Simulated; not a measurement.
Species: Cu14+. Configuration: [He] 2s2 2p(1/2: 2, 3/2: 3) 3s2 3p(1/2: 2, 3/2: 2) (not the ground configuration).

All-electron calculation, Dirac Kohn-Sham, relativistic LDA (MacDonald-Vosko exchange, VWN5 correlation), spin-unpolarised, spherical densities, finite nucleus; Fermi nuclear charge, rms radius 3.8823 fm. Program: a radial shooting solver on a logarithmic mesh with Libxc functionals.

Energy parts (eV):
total: -41458.384
kinetic: 42178.747
electron-nucleus: -92258.757
Hartree: 9889.595
exchange-correlation: -1267.969

Orbitals (lengths in bohr, moments of r in powers of bohr; <r^-3> diverges for s and p1/2; r(90%) holds 90 % of the orbital's charge):
| orbital | occ. | eigenvalue (eV) | <r^-3> | r(90%) | <r> |
|---|---|---|---|---|---|
| 1s1/2 | 2 | -9361.305 | - | 0.0934 | 0.05228 |
| 2s1/2 | 2 | -1569.735 | - | 0.357 | 0.2314 |
| 2p1/2 | 2 | -1450.228 | - | 0.326 | 0.1998 |
| 2p3/2 | 3 | -1428.947 | 710.9 | 0.330 | 0.2030 |
| 3s1/2 | 2 | -512.7815 | - | 0.878 | 0.6026 |
| 3p1/2 | 2 | -472.9918 | - | 0.877 | 0.5899 |
| 3p3/2 | 2 | -468.6971 | 144.3 | 0.885 | 0.5953 |

The highest occupied level is 3p3/2 at -468.70 eV. Summed over all electrons, <r^2> = 2.828 bohr^2, which gives a Langevin (diamagnetic) susceptibility term of -2.24 x 10^-6 cm^3/mol.

Timing: the calculation behind this took 0.08 s (wall time) on one thread (processor not recorded).
